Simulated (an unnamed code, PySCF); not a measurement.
CH₁₁N₃Si₂, SMILES NC[Si@H](N)[SiH2]N. Atoms are numbered in the order given.

```xyz
17

N     -2.9719    -0.6535     0.1428
C     -1.7008    -1.0484    -0.4665
Si    -0.2897    -0.3215     0.5702
N     -0.4949     1.3726     0.9346
Si     1.7473    -0.3538    -0.5848
N      2.2708     1.3106    -0.4943
H     -3.0647     0.3608     0.1069
H     -3.7647    -1.0331    -0.3724
H     -1.6018    -2.1487    -0.4299
H     -1.5854    -0.7629    -1.5347
H     -0.2503    -1.0562     1.8695
H     -1.1964     1.6999     1.5897
H     -0.2808     2.0620     0.2214
H      1.5779    -0.7182    -2.0269
H      2.7053    -1.3660    -0.0231
H      2.1434     1.7687     0.4041
H      3.1439     1.5996    -0.9245
```
Charge 0, spin multiplicity 1.

The structure is a stationary point at ωB97X-D3(BJ)/def2-SVP. The structure was generated by enumeration; whether it is a known compound was not checked. One conformer was computed; it need not be the lowest.

Two levels are set side by side: PBE-D3(BJ)/def2-SVP (unnamed code) and ωB97X-D3(BJ)/def2-SVP (PySCF). Each level has its own optimised geometry; the coordinates shown are those of the second. Frequencies come from the Hessian of PySCF at each geometry. Differences are taken from unrounded values.

```json
[
 {"quantity": "mean bond length (Å)", "ωB97X-D3(BJ)": "1.375", "PBE-D3(BJ)": "1.387", "PBE-D3(BJ) minus ωB97X-D3(BJ)": "0.012"},
 {"quantity": "bond N1–C2 (Å)", "ωB97X-D3(BJ)": "1.464", "PBE-D3(BJ)": "1.465", "PBE-D3(BJ) minus ωB97X-D3(BJ)": "0.001"},
 {"quantity": "bond C2–Si3 (Å)", "ωB97X-D3(BJ)": "1.896", "PBE-D3(BJ)": "1.912", "PBE-D3(BJ) minus ωB97X-D3(BJ)": "0.016"},
 {"quantity": "bond Si3–N4 (Å)", "ωB97X-D3(BJ)": "1.745", "PBE-D3(BJ)": "1.761", "PBE-D3(BJ) minus ωB97X-D3(BJ)": "0.016"},
 {"quantity": "bond Si3–Si5 (Å)", "ωB97X-D3(BJ)": "2.342", "PBE-D3(BJ)": "2.364", "PBE-D3(BJ) minus ωB97X-D3(BJ)": "0.022"},
 {"quantity": "bond Si5–N6 (Å)", "ωB97X-D3(BJ)": "1.747", "PBE-D3(BJ)": "1.761", "PBE-D3(BJ) minus ωB97X-D3(BJ)": "0.014"},
 {"quantity": "bond N1–H7 (Å)", "ωB97X-D3(BJ)": "1.019", "PBE-D3(BJ)": "1.029", "PBE-D3(BJ) minus ωB97X-D3(BJ)": "0.009"},
 {"quantity": "bond N1–H8 (Å)", "ωB97X-D3(BJ)": "1.019", "PBE-D3(BJ)": "1.028", "PBE-D3(BJ) minus ωB97X-D3(BJ)": "0.010"},
 {"quantity": "bond C2–H9 (Å)", "ωB97X-D3(BJ)": "1.105", "PBE-D3(BJ)": "1.114", "PBE-D3(BJ) minus ωB97X-D3(BJ)": "0.008"},
 {"quantity": "bond C2–H10 (Å)", "ωB97X-D3(BJ)": "1.112", "PBE-D3(BJ)": "1.122", "PBE-D3(BJ) minus ωB97X-D3(BJ)": "0.011"},
 {"quantity": "bond Si3–H11 (Å)", "ωB97X-D3(BJ)": "1.493", "PBE-D3(BJ)": "1.506", "PBE-D3(BJ) minus ωB97X-D3(BJ)": "0.013"},
 {"quantity": "bond N4–H12 (Å)", "ωB97X-D3(BJ)": "1.014", "PBE-D3(BJ)": "1.023", "PBE-D3(BJ) minus ωB97X-D3(BJ)": "0.009"},
 {"quantity": "bond N4–H13 (Å)", "ωB97X-D3(BJ)": "1.015", "PBE-D3(BJ)": "1.024", "PBE-D3(BJ) minus ωB97X-D3(BJ)": "0.009"},
 {"quantity": "bond Si5–H14 (Å)", "ωB97X-D3(BJ)": "1.497", "PBE-D3(BJ)": "1.510", "PBE-D3(BJ) minus ωB97X-D3(BJ)": "0.013"},
 {"quantity": "bond Si5–H15 (Å)", "ωB97X-D3(BJ)": "1.503", "PBE-D3(BJ)": "1.518", "PBE-D3(BJ) minus ωB97X-D3(BJ)": "0.016"},
 {"quantity": "bond N6–H16 (Å)", "ωB97X-D3(BJ)": "1.016", "PBE-D3(BJ)": "1.026", "PBE-D3(BJ) minus ωB97X-D3(BJ)": "0.010"},
 {"quantity": "bond N6–H17 (Å)", "ωB97X-D3(BJ)": "1.015", "PBE-D3(BJ)": "1.025", "PBE-D3(BJ) minus ωB97X-D3(BJ)": "0.009"},
 {"quantity": "highest harmonic wavenumber (cm⁻¹)", "ωB97X-D3(BJ)": "3718", "PBE-D3(BJ)": "3577", "PBE-D3(BJ) minus ωB97X-D3(BJ)": "-141"},
 {"quantity": "mean harmonic wavenumber (cm⁻¹)", "ωB97X-D3(BJ)": "1317", "PBE-D3(BJ)": "1263", "PBE-D3(BJ) minus ωB97X-D3(BJ)": "-54"},
 {"quantity": "zero-point energy (kcal/mol)", "ωB97X-D3(BJ)": "84.69", "PBE-D3(BJ)": "81.22", "PBE-D3(BJ) minus ωB97X-D3(BJ)": "-3.47"}
]
```

Exact exchange shortens and stiffens bonds; PBE has none. Differences between two approximate levels are no errors against the true value.
